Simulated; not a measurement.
The polonium ion Po+, 83 electrons, occupied as [Xe] 4f14 5d9.5 6s2 6p3 7p0.5 (fractional occupations, a model configuration). Calculated with a radial shooting solver on a logarithmic mesh with Libxc functionals: scalar-relativistic Kohn-Sham, OLYP, spin-polarised, spherical densities, finite nucleus; open shells are filled with parallel spins first (spin-orbit coupling, left out, can overturn this in heavy ions); Fermi nuclear charge, rms radius 5.5628 fm.

Local quantities along the radius. ELF = 1/(1 + alpha^2) is the electron localisation function; alpha = (tau - tau_W)/tau_unif compares the Pauli kinetic energy density with that of the uniform gas (summed over spins); r v_xc is r times the local exchange-correlation potential of spin up (hartree bohr); s = |grad rho|/(2 (3 pi^2)^(1/3) rho^(4/3)) is the reduced gradient. tau is taken from the large components.

r (bohr)	ELF	alpha	r v_xc	s
0.001159	0.999	0.02332	-0.1395	0.8515
0.001371	0.999	0.02491	-0.1538	0.7911
0.001622	0.999	0.02696	-0.1713	0.7410
0.001918	0.999	0.02959	-0.1917	0.7004
0.002269	0.999	0.03302	-0.2149	0.6684
0.002663	0.999	0.03732	-0.2396	0.6454
0.00315	0.998	0.04334	-0.2679	0.6288
0.003727	0.997	0.05160	-0.2985	0.6195
0.004408	0.996	0.06321	-0.3310	0.6175
0.005215	0.994	0.07997	-0.3648	0.6228
0.006169	0.989	0.1049	-0.3988	0.6353
0.007239	0.980	0.1411	-0.4304	0.6537
0.008563	0.961	0.2007	-0.4608	0.6789
0.01013	0.919	0.2973	-0.4862	0.7068
0.01198	0.829	0.4546	-0.5039	0.7300
0.01418	0.672	0.6993	-0.5124	0.7332
0.01677	0.487	1.027	-0.5147	0.6928
0.01968	0.365	1.319	-0.5262	0.5969
0.02328	0.336	1.404	-0.5732	0.4546
0.02754	0.410	1.199	-0.6488	0.3325
0.03257	0.555	0.8960	-0.7294	0.2813
0.03853	0.686	0.6769	-0.8093	0.2990
0.04522	0.741	0.5913	-0.8768	0.3547
0.05349	0.710	0.6387	-0.9245	0.4267
0.06327	0.576	0.8587	-0.9365	0.4755
0.07485	0.403	1.217	-0.9316	0.4404
0.08854	0.353	1.353	-0.9827	0.3084
0.1047	0.474	1.054	-1.086	0.2112
0.1229	0.641	0.7486	-1.189	0.2329
0.1454	0.712	0.6361	-1.267	0.3341
0.172	0.618	0.7862	-1.269	0.4513
0.2035	0.378	1.283	-1.189	0.4666
0.2407	0.298	1.534	-1.219	0.2741
0.2847	0.489	1.021	-1.356	0.1531
0.3341	0.679	0.6875	-1.480	0.2196
0.3952	0.711	0.6372	-1.535	0.3605
0.4675	0.590	0.8337	-1.464	0.5094
0.5531	0.379	1.281	-1.299	0.5686
0.6542	0.328	1.433	-1.242	0.4436
0.7678	0.495	1.009	-1.301	0.3555
0.9082	0.649	0.7351	-1.339	0.4194
1.074	0.628	0.7700	-1.300	0.5537
1.271	0.495	1.011	-1.183	0.6822
1.503	0.385	1.264	-1.079	0.7418
1.778	0.418	1.180	-1.065	0.7405
2.087	0.572	0.8655	-1.077	0.7884
2.469	0.705	0.6471	-1.052	0.9801
2.92	0.692	0.6672	-0.8973	1.373
3.455	0.421	1.172	-0.6126	1.991
4.087	0.072	3.590	-0.5083	2.564
4.834	0.017	7.653	-0.4162	2.101
5.673	0.045	4.605	-0.3300	0.9278
6.711	0.195	2.034	-0.6917	1.382
7.939	0.226	1.850	-0.3556	2.387
9.391	0.142	2.461	-0.3263	3.639
11.11	0.057	4.079	-0.4205	5.937
13.14	0.013	8.689	-0.4285	11.35
15.42	0.002	24.46	-0.2930	24.43

On this mesh the ELF has minima near r = 0.023, 0.089, 0.24, 0.65, 1.5, 4.8 bohr, which separate the shells, and maxima near 0.045 (0.74), 0.15 (0.71), 0.40 (0.71), 0.91 (0.65), 2.5 (0.70), 7.9 (0.23).

Time and hardware: the run behind this needed 0.36 s on one thread of Arm Neoverse V2. The host was shared with other jobs.
